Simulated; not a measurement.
Which method gave which barrier?

Saddle point of CH8OSi2, singlet (CH₄Si ([CH3][SiH]) + SiH₄O ([OH][SiH3]) → CH₈OSi₂ ([CH3][SiH2][O][SiH3]); bonds formed: Si1–H3; dative contacts that become bonds: Si1–O4; bonds broken: H3–O4), PBE0-D4/def2-TZVP structure:

Si1  (1.311, -0.910, 0.015)
C2  (1.519, 0.957, 0.127)
H3  (0.090, -1.636, -0.856)
O4  (-0.590, -1.177, 0.022)
Si5  (-1.903, -0.179, -0.237)
H6  (1.661, -1.393, 1.394)
H7  (2.584, 1.183, 0.242)
H8  (1.004, 1.367, 1.001)
H9  (1.168, 1.469, -0.771)
H10  (-1.704, 0.593, -1.491)
H11  (-2.026, 0.751, 0.910)
H12  (-3.114, -1.025, -0.357)
(Å)

Basis: def2-TZVPP, with def2-QZVPP for the basis limit; cores frozen in the correlated methods. Extrapolation: Hartree–Fock as exp(−7.88 √X), correlation as X^−2.97. Four methods, as single points on the PBE0-D4 structures, gave these electronic barriers from the start structure: 13.03, 14.93, 17.98, 28.87 kcal/mol.

(1) The methods were, in alphabetical order, BLYP-D4, CCSD(T), HF, PBE0-D4. Which gave which? (A judgement: the text doesn't fix the answer.)

No T1 diagnostic of these runs exceeds 0.014. The restricted Hartree–Fock reference is unstable towards an unrestricted one at one or more of these structures.

## Answers

(1) Computed: BLYP-D4 13.03; PBE0-D4 14.93; CCSD(T) 17.98; HF 28.87 kcal/mol. For comparison, CCSD(T) at an estimated basis limit (MP2 extrapolated from triple and quadruple zeta, plus CCSD(T) − MP2 in triple zeta) gives 17.57 kcal/mol.

Losses and insertions of silylenes and their heavier kin drive the gas-phase chemistry of silicon and germanium vapour deposition.

Labels in which every atom is bracketed show which atoms are joined, not bond orders.

For scale, one of the runs: CCSD(T)/def2-TZVPP, 258 basis functions, launched by `dft run in.yaml --threads 4 --pin off --events-out ev --progress --plain --max-ram 9574MiB`. Time: 4.4 min of wall clock on 4 CPU threads of an AMD EPYC; the host was shared. Peak host memory: 5.6 GiB.
